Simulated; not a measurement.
## CH6FNSi (SMILES CN[SiH2]F): the energy, rung by rung

CH6FNSi has 10 atoms, charge 0, and is taken as a singlet. SMILES: `CN[SiH2]F`. Geometry: optimised at r2SCAN/def2-SVP. This is one conformer, not always the lowest.

```xyz
10

C    -0.8574    0.8630   -0.7097
N    -0.5109   -0.0792    0.3390
Si    1.0385   -0.7444    0.6180
F     1.4600   -1.9387   -0.4159
H    -1.3261    0.3862   -1.5911
H    -1.5453    1.6435   -0.3411
H     0.0526    1.3746   -1.0613
H    -1.3142   -0.5303    0.7680
H     1.0330   -1.3503    1.9745
H     2.0529    0.3243    0.4227
```

Quantity: the dissociation energy of the Si3–N2 bond into doublet SiH2F and doublet CH4N (shapes relaxed at r2SCAN/def2-SVP, no zero-point term), in eV. The values are calculated.

```json
{"level": "HF/def2-SVP", "kind": "Hartree–Fock", "program": "unnamed code", "value (eV)": "3.60", "CPU time (all runs)": "1.2 s"}
{"level": "PBE/def2-SVP", "kind": "GGA", "program": "unnamed code", "value (eV)": "4.53", "CPU time (all runs)": "3.5 s"}
{"level": "r2SCAN/def2-SVP", "kind": "meta-GGA", "program": "unnamed code", "value (eV)": "4.48", "CPU time (all runs)": "7.9 s"}
{"level": "B3LYP/def2-SVP", "kind": "global hybrid", "program": "unnamed code", "value (eV)": "4.47", "CPU time (all runs)": "4.1 s"}
{"level": "MP2/def2-SVP", "kind": "perturbation theory", "program": "unnamed code", "value (eV)": "4.83", "CPU time (all runs)": "1.4 s"}
```

The values span 3.60 to 4.83 eV. Hartree–Fock misses the correlation of the electron pair that is broken and comes out low. Measured bond enthalpies also hold zero-point and thermal terms, a few tenths of an eV less. CPU times are rough (shared hosts, several kinds of processor): they show what a rung costs within a factor of a few.
